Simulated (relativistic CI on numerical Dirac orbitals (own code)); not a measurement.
Radial Dirac CI calculation of At⁺.

Command:

```sh
python run_levels.py task.json out
```

Input:

```
atom At  Z=85  charge=1  electrons=84
nucleus A=210  rms_radius_fm=5.5391
hamiltonian dirac-coulomb  breit=on  qed=on  c_scale=1
orbitals kli  potential=per-configuration
slater_scale 1
correlation none
mixing on
grid step=0.0125 r_max=129.7
scf mixing=0.4 start=green max_iterations=150 tolerance=2e-08 node_fill=0.05
configurations
  [Xe] 4f14 5d10 6s2 6p4
end
```

Output:

```
SCF 1: [Xe] 4f14 5d10 6s2 6p4
 iter      energy (Ha)   residual   last orbital (Ha)
    1    -22880.969494   2.61e+00     -1.02404
    2    -22907.019912   8.13e-01     -0.65054
    3    -22909.065866   3.04e-01     -0.60254
    4    -22909.322368   9.51e-02     -0.64937
    5    -22909.329098   2.78e-02     -0.63856
    6    -22909.326983   7.85e-03     -0.63141
    7    -22909.328260   1.40e-04     -0.63342
    8    -22909.328305   1.67e-04     -0.63345
    9    -22909.328277   4.89e-05     -0.63342
   10    -22909.328284   2.19e-06     -0.63344
   11    -22909.328284   5.17e-07     -0.63344
   12    -22909.328284   2.50e-08     -0.63344
   13    -22909.328284   1.59e-09     -0.63344
orbital energies (Ha): 5s -7.2436  5p1/2 -5.5155  5p3/2 -4.4350  5d3/2 -1.9791  5d5/2 -1.8378  6s -1.1449  6p1/2 -0.7529  6p3/2 -0.6334
configuration averages (Ha): Dirac-Coulomb, Breit, QED
  6p4                         -22909.328284   28.156682   19.513852
levels: no., configuration, term, J, E (cm-1), weight
   1 6p4                    3P   2                0.0  0.80
   2 6p4                    3P   0            11131.5  0.57
   3 6p4                    3P   1            24268.4  1.00
   4 6p4                    1D   2            31737.7  0.80
   5 6p4                    1S   0            63739.8  0.57
lowest total energy -22861.750810 Ha
end: converged
```

With so few configurations and no correlation, terms lie too far apart (by 10 to 50 % or more near neutrality), their order can be wrong, and levels of other configurations are missing.
